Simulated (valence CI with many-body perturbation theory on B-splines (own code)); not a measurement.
## Forbidden lines of Fl10+

Method: relativistic CI+MBPT: four valence electrons over a frozen Dirac-Fock core [Rn] 5f14, radial functions for each j: 9 s, 9 p, 10 d, 8 f, 5 g, 3 h, 1 i, with the one-electron correlation potential Σ1, the two-electron term Σ2, the three-electron term Σ3, Breit, model QED; selected CI, second order for the rest, scaled by the run's own slope (own B-spline code, finite nucleus).

No measured levels were compared; by estimate terms of the open shell hold to 2 to 4 % of their energy, and close levels can change places. Core correlation moves these levels by up to 15000 cm⁻¹, and in measured spectra 5 to 20 % of such shifts remained as error; rates that hang on mixing are uncertain with them. The start configuration was taken from a lighter ion of the sequence.

Lines 1 to 50 of 119 in falling wavelength, among levels below 37.107 eV, chosen from the decays that carry over 1 % of a level's rate. Wavelengths and rates use the calculated energies, so an error of 2000 cm⁻¹ moves a line at 24790 Å by 50 % and its rate by three times that or more. Electric multipoles are in the length gauge, E1 and E2 with the static RPA response of the core. Weak lines are less certain than strong ones. Lines between different terms over intervals too small for the method are left out, as are lines whose strength nearly cancels.

Levels are named by their leading jj configuration (3d3/2^4 stands for four electrons in 3d with j = 3/2), which in mixed levels can hold well under half, so a name can repeat and another be missing. Letters in brackets count levels of one name in rising energy.

```csv
λ vac (Å),Upper,Lower,Type,A (s⁻¹),Branch %
24790,(6d3/2^2 6d5/2^2) J=6,(6d3/2^2 6d5/2^2) J=5,M1,5.02e-01,29.7
24580,(6d3/2^3 6d5/2) J=3,(6d3/2^3 6d5/2) J=4,M1,6.59e-01,34.7
23230,(6d3/2^3 6d5/2) J=3,(6d3/2^3 6d5/2) J=2,M1,1.23e+00,64.6
8440,(6d3/2^2 6d5/2^2) J=1,(6d3/2^2 6d5/2^2) J=0 [a],M1,2.21e+01,1.2
7231,(6d3/2^3 6d5/2) J=2,(6d3/2^3 6d5/2) J=1,M1,5.32e+01,87.6
7172,(6d3/2^2 6d5/2^2) J=4 [b],(6d3/2^2 6d5/2^2) J=3 [a],M1,1.93e+01,5.0
6432,(6d3/2^2 6d5/2^2) J=2 [d],(6d3/2^2 6d5/2^2) J=2 [c],M1,2.90e+01,7.3
5983,(6d3/2 6d5/2^3) J=3 [c],(6d3/2 6d5/2^3) J=2 [a],M1,3.05e+01,1.3
5909,(6d3/2^2 6d5/2^2) J=2 [b],(6d3/2^2 6d5/2^2) J=2 [a],M1,2.70e+01,5.1
5451,(6d3/2^2 6d5/2^2) J=4 [c],(6d3/2^2 6d5/2^2) J=3 [b],M1,1.75e+01,1.9
4408,(6d3/2 6d5/2^3) J=0,(6d3/2 6d5/2^3) J=1 [a],M1,7.43e+01,4.0
4386,(6d3/2 6d5/2^3) J=3 [b],(6d3/2^2 6d5/2^2) J=2 [d],M1,2.86e+01,1.1
4213,(6d3/2 6d5/2^3) J=1 [b],(6d3/2^2 6d5/2^2) J=0 [b],M1,9.36e+01,2.4
3899,(6d3/2^2 6d5/2^2) J=4 [c],(6d3/2^2 6d5/2^2) J=5,M1,1.29e+01,1.4
3493,(6d3/2^2 6d5/2^2) J=2 [d],(6d3/2^2 6d5/2^2) J=2 [b],M1,3.73e+01,9.4
3427,(6d3/2^2 6d5/2^2) J=2 [d],(6d3/2^2 6d5/2^2) J=3 [b],M1,1.94e+01,4.9
3353,(6d3/2 6d5/2^3) J=3 [c],(6d3/2 6d5/2^3) J=4 [a],M1,3.57e+01,1.5
3333,(6d3/2^2 6d5/2^2) J=2 [c],(6d3/2^2 6d5/2^2) J=2 [a],M1,4.93e+01,1.8
3096,(6d3/2^2 6d5/2^2) J=4 [c],(6d3/2^2 6d5/2^2) J=4 [a],M1,1.59e+02,17.6
2952,(6d3/2^2 6d5/2^2) J=4 [a],(6d3/2^3 6d5/2) J=3,M1,1.76e+02,11.4
2880,(6d3/2^2 6d5/2^2) J=2 [d],(6d3/2^2 6d5/2^2) J=1,M1,4.34e+00,1.1
2878,(6d3/2 6d5/2^3) J=3 [a],(6d3/2^2 6d5/2^2) J=4 [b],M1,1.33e+02,2.9
2853,(6d3/2^2 6d5/2^2) J=3 [a],(6d3/2^3 6d5/2) J=3,M1,8.93e+02,55.9
2826,(6d3/2 6d5/2^3) J=2 [a],(6d3/2^2 6d5/2^2) J=2 [c],M1,1.49e+02,4.0
2823,(6d3/2 6d5/2^3) J=1 [b],(6d3/2^2 6d5/2^2) J=2 [d],M1,4.61e+02,11.7
2796,(6d3/2^2 6d5/2^2) J=2 [a],(6d3/2^3 6d5/2) J=2,M1,4.96e+02,17.1
2736,(6d3/2 6d5/2^3) J=3 [c],(6d3/2^2 6d5/2^2) J=2 [d],M1,1.31e+02,5.5
2636,(6d3/2^2 6d5/2^2) J=4 [a],(6d3/2^3 6d5/2) J=4,M1,1.37e+03,88.5
2613,(6d3/2^3 6d5/2) J=1,(6d3/2^4) J=0,M1,1.49e+03,100.0
2608,(6d3/2 6d5/2^3) J=3 [b],(6d3/2^2 6d5/2^2) J=2 [c],M1,3.55e+01,1.3
2541,(6d3/2^2 6d5/2^2) J=3 [a],(6d3/2^3 6d5/2) J=2,M1,6.99e+02,43.8
2491,(6d3/2 6d5/2^3) J=1 [a],(6d3/2^2 6d5/2^2) J=2 [b],M1,2.30e+02,4.0
2412,(6d3/2 6d5/2^3) J=5,(6d3/2^2 6d5/2^2) J=4 [b],M1,7.66e+02,35.4
2384,(6d3/2^2 6d5/2^2) J=2 [d],(6d3/2^2 6d5/2^2) J=3 [a],M1,1.57e+01,4.0
2314,(6d3/2 6d5/2^3) J=4 [a],(6d3/2^2 6d5/2^2) J=5,M1,1.68e+02,4.3
2242,(6d3/2^2 6d5/2^2) J=5,(6d3/2^3 6d5/2) J=4,M1,8.54e+02,99.6
2195,(6d3/2^2 6d5/2^2) J=2 [d],(6d3/2^2 6d5/2^2) J=2 [a],M1,4.62e+00,1.2
2179,(6d3/2 6d5/2^3) J=5,(6d3/2^2 6d5/2^2) J=6,M1,4.05e+02,18.8
2163,(6d3/2 6d5/2^3) J=1 [a],(6d3/2^2 6d5/2^2) J=1,M1,1.11e+03,19.5
2155,(6d3/2^2 6d5/2^2) J=0 [b],(6d3/2^2 6d5/2^2) J=1,M1,9.36e+02,46.2
2146,(6d3/2^2 6d5/2^2) J=1,(6d3/2^3 6d5/2) J=2,M1,1.73e+03,97.4
2110,(6d3/2 6d5/2^3) J=3 [c],(6d3/2^2 6d5/2^2) J=4 [c],M1,9.56e+02,40.0
2097,(6d3/2 6d5/2^3) J=6,(6d3/2^2 6d5/2^2) J=6,M1,8.52e+02,44.3
2091,(6d3/2^2 6d5/2^2) J=3 [b],(6d3/2^3 6d5/2) J=3,M1,2.07e+02,17.2
2067,(6d3/2^2 6d5/2^2) J=2 [b],(6d3/2^3 6d5/2) J=3,M1,1.12e+01,2.1
2067,(6d3/2^2 6d5/2^2) J=2 [b],(6d3/2^3 6d5/2) J=3,E2,8.09e+00,1.5
2063,(6d3/2 6d5/2^3) J=2 [a],(6d3/2^2 6d5/2^2) J=2 [b],M1,8.62e+02,23.0
2059,(6d3/2^2 6d5/2^2) J=0 [a],(6d3/2^3 6d5/2) J=1,M1,4.54e+03,100.0
2056,(6d3/2^2 6d5/2^2) J=6,(6d3/2^3 6d5/2) J=4,E2,1.19e+00,70.3
2054,(6d3/2 6d5/2^3) J=4 [a],(6d3/2^2 6d5/2^2) J=3 [a],M1,9.71e+02,25.1
```

Timing: the run behind this took 5.8 min on one thread of Intel Xeon at 2.3 GHz. The host was shared, so the time is rough.
